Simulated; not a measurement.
Problem. Predict a relaxed structure of Ti(NCO)4 (TiC₄N₄O₄), charge 0, singlet, at PBE-D4/def2-SVP.

Solution. 
```xyz
13

Ti    0.0059   -0.0030    0.0035
N    -1.6702    0.7310    0.4096
C    -2.7600    1.2206    0.6701
O    -3.8109    1.6917    0.9217
N     0.6429    0.7432   -1.5936
C     1.0490    1.2344   -2.6371
O     1.4412    1.7076   -3.6430
N    -0.1571   -1.8597   -0.1958
C    -0.2701   -3.0680   -0.3452
O    -0.3782   -4.2332   -0.4873
N     1.2064    0.3744    1.3928
C     1.9780    0.6145    2.3104
O     2.7230    0.8466    3.1940
```
The metal has 4 neighbours: N 1.87 Å, N 1.87 Å, N 1.87 Å, N 1.87 Å. This is one stationary point.

The PBE-D4/def2-SVP relaxation behind this (13 atoms in its input) took 7 s (wall time) on one NVIDIA H100 GPU, with 2 threads of AMD EPYC 7R13. The host and GPU were shared with other jobs. The program was a development build.
